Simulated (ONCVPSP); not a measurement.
Which change was made? (Rn, ONCV)

ONCVPSP 4.0.1 input, shortened (lines: element, Z, core and valence counts, functional; n l f; lmax; l rc ep ncon nbas qcut; lloc lpopt rc5 dvloc0; l nproj debl; icmod fcfact rcfact), PBE, scalar-relativistic:

```
  Rn 86.00   10    5        4      upf
    1    0    2.00
    2    0    2.00
    2    1    6.00
    3    0    2.00
    3    1    6.00
    3    2   10.00
    4    0    2.00
    4    1    6.00
    4    2   10.00
    4    3   14.00
    5    0    2.00
    5    1    6.00
    5    2   10.00
    6    0    2.00
    6    1    6.00
    2
    0    1.30    0.00    4    7    9.60
    1    1.40    0.00    3    6   11.50
    2    1.05    0.00    3    6   10.30
    2    5    1.05    0.00
    0    2    2.70
    1    2    3.90
    2    0    2.00
    0    0.00    0.00
```

Cutoffs, loose and tight: the cutoffs (Ha) at which the residual kinetic energy of the hardest occupied pseudo-wave falls to 1 and 0.1 mHa per electron. They do not see the model core or the augmentation charge, which bear on the density cutoff. Test errors are all-electron minus pseudo excitation energies from the reference, over the configurations 5s2 5p6 5d10 6s2 6p5; 5s2 5p6 5d10 6s2 6p4; 5s2 5p6 5d10 6s2 6p3; 5s2 5p5 5d10 6s2 6p6; variants that change the core or the reference have their own tests.

The base gives: outcome: generated; cutoff, loose: 39 Ha; cutoff, tight: 55 Ha; bound ghosts: none; GHOST(+) flags above zero: p; largest test error (meV): -238.

(1) After one change the result is: outcome: generated; cutoff, loose: 56 Ha; cutoff, tight: 69 Ha; bound ghosts: none; GHOST(+) flags above zero: none; largest test error (meV): -221. Which change was it?
A. all radii scaled by about 1.18 (s 1.54, p 1.66, d 1.24 bohr)
B. s: qcut 12.3; p: qcut 14.8; d: qcut 13.2
C. reference 5s2 5p6 5d10 6s2 6p5.5
D. d: nproj 1; local potential polynomial inside 0.80 bohr (lpopt 5, dvloc0 0 Ha)

Answers

(1) B. The others give: reference 5s2 5p6 5d10 6s2 6p5.5 → outcome: generated; cutoff, loose: 39 Ha; cutoff, tight: 55 Ha; bound ghosts: none; GHOST(+) flags above zero: p; largest test error (meV): -441 | d: nproj 1; local potential polynomial inside 0.80 bohr (lpopt 5, dvloc0 0 Ha) → outcome: generated; cutoff, loose: 39 Ha; cutoff, tight: 55 Ha; bound ghosts: s; GHOST(+) flags above zero: none; largest test error (meV): -219 | all radii scaled by about 1.18 (s 1.54, p 1.66, d 1.24 bohr) → outcome: generated; cutoff, loose: 32 Ha; cutoff, tight: 38 Ha; bound ghosts: none; GHOST(+) flags above zero: none; largest test error (meV): -302.

Cost: 5 timed runs behind this took 3.5 to 3.6 s of wall time each (median 3.6 s), on one thread (processor not recorded).
